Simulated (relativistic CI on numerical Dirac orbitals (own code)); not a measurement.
**What each ingredient does to the levels of Th²⁹⁺**

Base calculation: Dirac-Coulomb-Breit CI, KLI orbitals optimised for each configuration, model QED, unscaled Slater integrals.

Configuration list (outside the closed core [Kr] 4d10): 4f¹⁴5s, 4f¹⁴5p, 4f¹³5s², 4f¹⁴5d, 4f¹²5s5p², 4f¹⁴5f, 4f¹³5s5p, 4f¹³5p², 4f¹²5s²5p, 4f¹⁴5g, 4f¹²5s5d², 4f¹³5p5d, 4f¹³5s5d, 4f¹²5s²5d, 4f¹⁴6s, 4f¹²5s5p5d. Levels of other configurations are missing.

Variants: (1) Breit term removed; (2) non-relativistic limit. Shifts of the energy above 4f¹⁴5s ²S1/2, in cm⁻¹, for the lowest level and the first level of each name with at least 55 % of one term (blank where a level changes its place among those of its configuration and J or its character, or is not in the variant):

| Level | Base | Δ(1) | Δ(2) |
| --- | --- | --- | --- |
| 4f¹⁴5s ²S1/2 | 0 | 0 | 0 |
| 4f¹⁴5p ²P°1/2 | 518549 | -4458 | -85171 |
| 4f¹³5s² ²F°7/2 | 1014035 | -7227 | +908666 |
| 4f¹⁴5p ²P°3/2 | 1023755 | +891 | -590377 |
| 4f¹³5s² ²F°5/2 | 1092825 | -4539 | +829876 |
| 4f¹³5s5p ⁴G5/2 | 1549431 | -8894 | +743141 |
| 4f¹⁴5d ²D3/2 | 1833232 | +3019 | -627390 |
| 4f¹⁴5d ²D5/2 | 1926724 | +4609 | -720882 |
| 4f¹³5s5p ⁴G11/2 | 1974572 | -5904 | +318000 |
| 4f¹³5s5p ²D3/2 | 1985680 | -6324 | +319995 |
| 4f¹³5s5p ⁴F9/2 | 1997428 | -6120 |  |
| 4f¹³5s5p ⁴D1/2 | 2043249 | -3759 | +238699 |
| 4f¹³5s5p ²F5/2 | 2164720 | -3601 |  |
| 4f¹³5p² ⁴F°9/2 | 2531735 | -10477 | +218165 |
| 4f¹³5p² ²P°3/2 | 2541767 | -10485 |  |
| 4f¹³5p² ²H°11/2 | 2542052 | -9909 | +231315 |
| 4f¹³5p² ²D°5/2 | 2549984 | -10505 | +228617 |
| 4f¹²5s²5p ⁴G°11/2 | 2551728 | -18337 |  |
| 4f¹³5p² ²G°9/2 | 2564316 | -10116 |  |
| 4f¹³5p² ⁴F°3/2 | 2602513 | -7871 |  |
| 4f¹³5p² ²P°1/2 | 2617115 | -7819 | +143135 |
| 4f¹³5p² ²H°9/2 | 2622295 | -7218 |  |

At this charge energies of transitions that change n are usually good to better than 1 %, and those within a shell (Δn = 0) to a few per cent.

Ionisation energy from the two ground configurations alone: base 978.331 eV; Breit term removed 979.27 eV. The NIST ASD value (theoretical) is 1010 eV. The gap of more than 2 % comes from missing correlation, or from a tabulated value that is itself an estimate.

LS names give the leading component of a level, which can be under half, so a name can repeat, a term be missing and a line seem to break the LS rules.

Cost: 3 timed runs behind this took 3 to 3.9 s of wall time each, on one thread (processor not recorded).
